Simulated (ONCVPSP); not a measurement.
**Building the ONCV potential for Cm (PBE, scalar-relativistic).**

The input file (ONCVPSP 4.0.1):

```
# ATOM AND REFERENCE CONFIGURATION
# atsym  z   nc   nv     iexc    psfile
  Cm 96.00   13    5        4      upf
#
#   n    l    f
    1    0    2.00
    2    0    2.00
    2    1    6.00
    3    0    2.00
    3    1    6.00
    3    2   10.00
    4    0    2.00
    4    1    6.00
    4    2   10.00
    4    3   14.00
    5    0    2.00
    5    1    6.00
    5    2   10.00
    5    3    7.00
    6    0    2.00
    6    1    6.00
    6    2    1.00
    7    0    2.00
#
# PSEUDOPOTENTIAL AND OPTIMIZATION
# lmax
    3
#
#   l,   rc,      ep,       ncon, nbas, qcut
    0    2.30    0.00    4    7    6.20
    1    2.55    0.00    4    7    6.70
    2    2.65    0.00    5    8    4.20
    3    1.50    0.00    4    8   12.70
#
# LOCAL POTENTIAL
# lloc, lpopt,  rc(5),   dvloc0
    4    4    1.35   -1.00
#
# VANDERBILT-KLEINMAN-BYLANDER PROJECTORs
# l, nproj, debl
    0    2    2.10
    1    1    1.90
    2    1    2.50
    3    3    0.70
#
# MODEL CORE CHARGE
# icmod, fcfact, rcfact
    3    2.25    1.35
#
# LOG DERIVATIVE ANALYSIS
# epsh1, epsh2, depsh
   -4.00    5.00    0.02
#
# OUTPUT GRID
# rlmax, drl
    6.00    0.01
#
# TEST CONFIGURATIONS
# ncnf
    4
# nvcnf
#   n    l    f
    5
    5    3    7.00
    6    0    2.00
    6    1    6.00
    6    2    1.00
    7    0    1.00
#
    5
    5    3    7.00
    6    0    2.00
    6    1    6.00
    6    2    1.00
    7    0    0.00
#
    5
    5    3    7.00
    6    0    2.00
    6    1    6.00
    6    2    0.00
    7    0    0.00
#
    5
    5    3    6.00
    6    0    2.00
    6    1    6.00
    6    2    2.00
    7    0    1.00
#
```

Command:

```bash
oncvpsp.x < Cm.dat > Cm.out
```

Output (shortened: citation, most of the input echo, consistency checks and plot data are left out):

```
ONCVPSP  (Optimized Norm-Conservinng Vanderbilt PSeudopotential)
scalar-relativistic version 4.0.1

#   n    l    f        energy (Ha)
    1    0    2.00    -4.7401446E+03
    2    0    2.00    -9.0109618E+02
    2    1    6.00    -7.3588666E+02
    3    0    2.00    -2.3071916E+02
    3    1    6.00    -1.8536744E+02
    3    2   10.00    -1.4883270E+02
    4    0    2.00    -6.0355105E+01
    4    1    6.00    -4.5581797E+01
    4    2   10.00    -3.1686437E+01
    4    3   14.00    -1.7283674E+01
    5    0    2.00    -1.3756149E+01
    5    1    6.00    -9.0951791E+00
    5    2   10.00    -4.4482646E+00
    5    3    7.00    -2.4988151E-01
    6    0    2.00    -2.0598901E+00
    6    1    6.00    -9.5364642E-01
    6    2    1.00    -7.3749538E-02
    7    0    2.00    -1.6635620E-01

Reference configufation results
  iterations    31
  all-electron total energy (Ha)   -3.12256561D+04

Begin loop to  construct optimized pseudo wave functions
and semi-local pseudopoentials for all angular momenta

Calculating optimized projector #   1

 for l=   0

    Fraction of norm inside rc  0.973198
    Optimizing pswf for qcut=   6.20 a_B^-1,  ecut=  19.25 Ha
    Residual kinetic energy error=  1.94D-07 Ha

    Energy error per electron        Cutoff
         Ha          eV             Ha
         0.01000     0.27211        8.75
         0.00100     0.02721       11.85
         0.00010     0.00272       14.16
         0.00001     0.00027       16.07

Calculating optimized projector #   2

 for l=   0

    Fraction of norm inside rc  0.090895
    Optimizing pswf for qcut=   6.20 a_B^-1,  ecut=  19.25 Ha
    Residual kinetic energy error=  3.00D-07 Ha

    Energy error per electron        Cutoff
         Ha          eV             Ha
         0.01000     0.27211        7.16
         0.00100     0.02721       11.26
         0.00010     0.00272       14.13
         0.00001     0.00027       16.36

Calculating optimized projector #   1

 for l=   1

    Fraction of norm inside rc  0.925589
    Optimizing pswf for qcut=   6.70 a_B^-1,  ecut=  22.44 Ha
    Residual kinetic energy error=  2.66D-08 Ha

    Energy error per electron        Cutoff
         Ha          eV             Ha
         0.01000     0.27211        4.51
         0.00100     0.02721       11.49
         0.00010     0.00272       14.79
         0.00001     0.00027       17.27

Calculating optimized projector #   1

 for l=   2

    Fraction of norm inside rc  0.427902
    Optimizing pswf for qcut=   4.19 a_B^-1,  ecut=   8.79 Ha
    Residual kinetic energy error=  3.01D-05 Ha

    Energy error per electron        Cutoff
         Ha          eV             Ha
         0.01000     0.27211        3.96
         0.00100     0.02721        5.49
         0.00010     0.00272        7.10
         0.00001     0.00027       25.20

   Wellstate for l =  3  n =  6
     eigenvalue =   0.4501
     asymptotic potential =   0.9501
     half-point radius =  6.2158

   Wellstate for l =  3  n =  7
     eigenvalue =   1.1501
     asymptotic potential =   1.6501
     half-point radius =  5.5908

Calculating optimized projector #   1

 for l=   3

    Fraction of norm inside rc  0.753072
    Optimizing pswf for qcut=  12.69 a_B^-1,  ecut=  80.49 Ha
    Residual kinetic energy error=  6.66D-08 Ha

    Energy error per electron        Cutoff
         Ha          eV             Ha
         0.01000     0.27211       47.30
         0.00100     0.02721       56.62
         0.00010     0.00272       64.15
         0.00001     0.00027       70.15

Calculating optimized projector #   2

 for l=   3

    Fraction of norm inside rc  0.036633
    Optimizing pswf for qcut=  12.69 a_B^-1,  ecut=  80.49 Ha
    Residual kinetic energy error=  7.63D-09 Ha

    Energy error per electron        Cutoff
         Ha          eV             Ha
         0.01000     0.27211       34.78
         0.00100     0.02721       46.92
         0.00010     0.00272       56.68
         0.00001     0.00027       64.58

Calculating optimized projector #   3

 for l=   3

    Fraction of norm inside rc  0.046629
    Optimizing pswf for qcut=  12.69 a_B^-1,  ecut=  80.49 Ha
    Residual kinetic energy error=  2.90D-08 Ha

    Energy error per electron        Cutoff
         Ha          eV             Ha
         0.01000     0.27211       38.87
         0.00100     0.02721       50.58
         0.00010     0.00272       60.05
         0.00001     0.00027       67.53

Construct Vanderbilt / Kleinmman-Bylander projectors

B matrix Hermiticity error, ll=   0
   1   2    2.0978E-04

  Orthonormal projector coefficients  9.1271E+00  1.5473E+00

B matrix Hermiticity error, ll=   3
   1   2    8.0919E-05
   1   3   -1.9996E-04
   2   3    2.5922E-05

  Orthonormal projector coefficients -1.2241E+01 -5.1958E+00 -8.1131E-01

Model core correction analysis
  based on d2Exc/dn_idn_j

d2excae - all-electron derivatives

   -1.573484D-02   -1.537837D-02   -1.148866D-02   -3.873348D-03
   -1.951590D-03
   -1.537820D-02   -2.237477D-02   -1.769482D-02   -4.355264D-03
   -1.338604D-03
   -1.148846D-02   -1.769476D-02   -1.992043D-02   -9.036160D-03
   -3.172089D-03
   -3.873200D-03   -4.355156D-03   -9.036036D-03   -1.626891D-02
   -1.696286D-02
   -1.951287D-03   -1.338397D-03   -3.171348D-03   -1.696037D-02
   -2.337618D-02

d2excps - pseudofunction derivatives with no core correction

   -2.945706D-02   -2.494191D-02   -1.622685D-02   -4.450598D-03
   -2.734968D-03
   -2.494206D-02   -2.538840D-02   -1.890663D-02   -4.862339D-03
   -1.682559D-03
   -1.622689D-02   -1.890654D-02   -2.014308D-02   -9.236026D-03
   -3.349982D-03
   -4.450464D-03   -4.862244D-03   -9.235909D-03   -1.632626D-02
   -1.701847D-02
   -2.734715D-03   -1.682226D-03   -3.349234D-03   -1.701599D-02
   -2.342399D-02

rms 2nd derivative error    4.152103E-03

rmatch, rhocmatch    1.0451   10.3298

Teter function model core charge with specified parameters

d2excps - pseudofunction derivatives with core correction

   -2.278981D-02   -2.009242D-02   -1.426970D-02   -4.296112D-03
   -2.331021D-03
   -2.009240D-02   -2.115616D-02   -1.720482D-02   -4.723464D-03
   -1.357891D-03
   -1.426956D-02   -1.720474D-02   -1.928551D-02   -9.164469D-03
   -3.238856D-03
   -4.295965D-03   -4.723361D-03   -9.164340D-03   -1.632222D-02
   -1.700859D-02
   -2.330727D-03   -1.357679D-03   -3.238110D-03   -1.700611D-02
   -2.339303D-02

rms 2nd derivative error    2.126236E-03

Pseudoatom total energy  -96.672091

Diagnostic tests using Vanderbilt-Kleinman-Bylander pseudopotentials
  1 or more projectors used as specified by nproj input data

   l    rcore       rmatch      e in        delta e   norm test  slope test

   0   2.3020295   2.3719241  -2.0598901   0.0000010   1.0001747   1.0001629
   0   2.3020295   2.3719241  -0.1663562   0.0000012   1.0000272   1.0000229

   1   2.5637432   2.6415840  -0.9536464  -0.0000003   0.9999988   0.9999992

   2   2.6574335   2.7381190  -0.0737495   0.0000003   1.0000013   1.0000020

   3   1.5054081   1.5511155  -0.2498815  -0.0000113   1.0002314   1.0002103
   3   1.5054081   1.5511155   0.4501185  -0.0000176   1.0003965   1.0003965
   3   1.5054081   1.5511155   1.1501185  -0.0000068   1.0004806   1.0004806

 Testing for bound ghosts
   n   l    E NL Schr. Eq   E Basis Diag.   E Cutoff

   1   0       -2.059889       -2.059882     36.09
   2   0       -0.166355       -0.150298     36.09

   2   1       -0.953647       -0.953603     23.79

   3   2       -0.073749       -0.069762     36.44

   4   3       -0.249893       -0.248119    217.89

 Testing for highly-localized positive-energy ghosts
       l    <radius>/rc     E Basis Diag.   E Cutoff

       0        0.221886        1.565440     36.09  WARNING - GHOST(+)

Test configuration 0

   n   l     f        eae           eps        diff
   1   0  2.0000-4740.14456048
   2   0  2.0000 -901.09617575
   2   1  6.0000 -735.88666350
   3   0  2.0000 -230.71916130
   3   1  6.0000 -185.36743884
   3   2 10.0000 -148.83270103
   4   0  2.0000  -60.35510509
   4   1  6.0000  -45.58179679
   4   2 10.0000  -31.68643659
   4   3 14.0000  -17.28367390
   5   0  2.0000  -13.75614870
   5   1  6.0000   -9.09517914
   5   2 10.0000   -4.44826456
   5   3  7.0000   -0.24988151   -0.24989284   -1.13D-05
   6   0  2.0000   -2.05989006   -2.05988904    1.02D-06
   6   1  6.0000   -0.95364642   -0.95364671   -2.87D-07
   6   2  1.0000   -0.07374954   -0.07374919    3.49D-07
   7   0  2.0000   -0.16635620   -0.16635499    1.22D-06

    Total energies and differences
      AE_ref= -3.12256561D+04  AE_tst= -3.12256561D+04  dif=  0.00D+00
      PS_ref= -9.66720905D+01  PS_tst= -9.66720905D+01  dif= -8.10D-13
      PSP excitation error=  8.10D-13

Test configuration 1

   n   l     f        eae           eps        diff
   1   0  2.0000-4740.38169311
   2   0  2.0000 -901.33230017
   2   1  6.0000 -736.12279464
   3   0  2.0000 -230.95495246
   3   1  6.0000 -185.60323064
   3   2 10.0000 -149.06846491
   4   0  2.0000  -60.59098764
   4   1  6.0000  -45.81767896
   4   2 10.0000  -31.92229946
   4   3 14.0000  -17.51950372
   5   0  2.0000  -13.99198447
   5   1  6.0000   -9.33104959
   5   2 10.0000   -4.68413929
   5   3  7.0000   -0.48560175   -0.48591253   -3.11D-04
   6   0  2.0000   -2.29636862   -2.29651361   -1.45D-04
   6   1  6.0000   -1.18986085   -1.18966242    1.98D-04
   6   2  1.0000   -0.28776700   -0.28763547    1.32D-04
   7   0  1.0000   -0.36333840   -0.36334638   -7.98D-06

    Total energies and differences
      AE_ref= -3.12256561D+04  AE_tst= -3.12253936D+04  dif=  2.62D-01
      PS_ref= -9.66720905D+01  PS_tst= -9.64094679D+01  dif=  2.63D-01
      PSP excitation error= -1.62D-04

Test configuration 2

   n   l     f        eae           eps        diff
   1   0  2.0000-4740.65808961
   2   0  2.0000 -901.60723908
   2   1  6.0000 -736.39774501
   3   0  2.0000 -231.22917734
   3   1  6.0000 -185.87745222
   3   2 10.0000 -149.34267322
   4   0  2.0000  -60.86531688
   4   1  6.0000  -46.09200579
   4   2 10.0000  -32.19659781
   4   3 14.0000  -17.79373307
   5   0  2.0000  -14.26617465
   5   1  6.0000   -9.60530148
   5   2 10.0000   -4.95844782
   5   3  7.0000   -0.75912381   -0.75965936   -5.36D-04
   6   0  2.0000   -2.57127841   -2.57141583   -1.37D-04
   6   1  6.0000   -1.46269050   -1.46212978    5.61D-04
   6   2  1.0000   -0.53375787   -0.53340850    3.49D-04

    Total energies and differences
      AE_ref= -3.12256561D+04  AE_tst= -3.12249220D+04  dif=  7.34D-01
      PS_ref= -9.66720905D+01  PS_tst= -9.59376426D+01  dif=  7.34D-01
      PSP excitation error= -4.22D-04

Test configuration 3

psatom: WARNING lschvkbb convergence error n,l,iter=   3   2   3
ea(ii),et,emin,emax -7.374919E-02 -8.112411E-02 -8.112411E-02 -8.112411E-02
run_config: WARNING for fully non-local PS atom, stg. 1
 WARNING no output for configuration 4

Test configuration 4

   n   l     f        eae           eps        diff
   1   0  2.0000-4740.56773119
   2   0  2.0000 -901.52767142
   2   1  6.0000 -736.31754901
   3   0  2.0000 -231.16367451
   3   1  6.0000 -185.81195374
   3   2 10.0000 -149.27652582
   4   0  2.0000  -60.79728704
   4   1  6.0000  -46.02341157
   4   2 10.0000  -32.12794424
   4   3 14.0000  -17.72662806
   5   0  2.0000  -14.19348585
   5   1  6.0000   -9.52755611
   5   2 10.0000   -4.87042076
   5   3  6.0000   -0.63009030   -0.62443752    5.65D-03
   6   0  2.0000   -2.42083763   -2.42312233   -2.28D-03
   6   1  6.0000   -1.28323774   -1.28239501    8.43D-04
   6   2  2.0000   -0.32930106   -0.32745212    1.85D-03
   7   0  1.0000   -0.38616949   -0.38671378   -5.44D-04

    Total energies and differences
      AE_ref= -3.12256561D+04  AE_tst= -3.12251428D+04  dif=  5.13D-01
      PS_ref= -9.66720905D+01  PS_tst= -9.61621885D+01  dif=  5.10D-01
      PSP excitation error=  3.32D-03
```

The run took about 5.8 s on one core of a shared server CPU.
